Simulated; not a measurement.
The numbers below are computed, except where a source is named.
Fm2+, 98 electrons, occupied as [Hg] 5f13 6p5 (not the ground configuration).

Level of theory: Dirac Kohn-Sham, PBEsol, spin-unpolarised, spherical densities, finite nucleus; open shells are shared between the two j in proportion to 2j + 1; Fermi nuclear charge, rms radius 5.89 fm (estimated from 0.836 A^(1/3) + 0.57 fm) (a radial shooting solver on a logarithmic mesh with Libxc functionals).

Energy parts (eV):
| part | energy |
|---|---|
| total | -948901.57 |
| kinetic | 1221001.74 |
| electron-nucleus | -2503553.69 |
| Hartree | 348684.77 |
| exchange-correlation | -15034.39 |

Orbitals (lengths in bohr, moments of r in powers of bohr):
| orbital | occ. | eigenvalue (eV) | <r^4> |
|---|---|---|---|
| 1s1/2 | 2 | -142106.4 | 1.243e-07 |
| 2s1/2 | 2 | -27430.43 | 0.00001610 |
| 2p1/2 | 2 | -26573.20 | 8.909e-06 |
| 2p3/2 | 4 | -20729.88 | 0.00001968 |
| 3s1/2 | 2 | -7110.706 | 0.0005717 |
| 3p1/2 | 2 | -6708.549 | 0.0004752 |
| 3p3/2 | 4 | -5333.108 | 0.0008440 |
| 3d3/2 | 4 | -4697.992 | 0.0005221 |
| 3d5/2 | 6 | -4433.581 | 0.0006115 |
| 4s1/2 | 2 | -1903.149 | 0.01114 |
| 4p1/2 | 2 | -1715.202 | 0.01106 |
| 4p3/2 | 4 | -1341.765 | 0.01840 |
| 4d3/2 | 4 | -1044.338 | 0.01838 |
| 4d5/2 | 6 | -978.0208 | 0.02101 |
| 4f5/2 | 6 | -585.8891 | 0.01955 |
| 4f7/2 | 8 | -567.4700 | 0.02083 |
| 5s1/2 | 2 | -445.6258 | 0.1817 |
| 5p1/2 | 2 | -367.7580 | 0.2095 |
| 5p3/2 | 4 | -270.9795 | 0.3549 |
| 5d3/2 | 4 | -156.9710 | 0.5511 |
| 5d5/2 | 6 | -142.7126 | 0.6445 |
| 6s1/2 | 2 | -73.4071 | 4.599 |
| 6p1/2 | 1.66667 | -50.4946 | 7.489 |
| 6p3/2 | 3.33333 | -36.0228 | 15.64 |
| 5f5/2 | 5.57143 | -19.3139 | 5.427 |
| 5f7/2 | 7.42857 | -17.4087 | 6.724 |
| 7s1/2 | 0 | -15.5817 | 197.4 |
| 6d3/2 | 0 | -13.4266 | 102.6 |
| 6d5/2 | 0 | -12.6388 | 125.8 |
| 7p1/2 | 0 | -11.2453 | 407.7 |
| 7p3/2 | 0 | -9.5307 | 701.9 |

The highest occupied level is 5f7/2 at -17.409 eV. The density falls to 0.001 e/bohr^3 at r = 3.56 bohr. The electron density at the nucleus is 1.216e+07 e/bohr^3. Summed over all electrons, <r^2> = 52.67 bohr^2, which gives a Langevin (diamagnetic) susceptibility term of -41.7 x 10^-6 cm^3/mol.

Time and hardware: the run behind this took 0.18 s on one thread of AMD EPYC 7R43. The host was shared with other jobs.
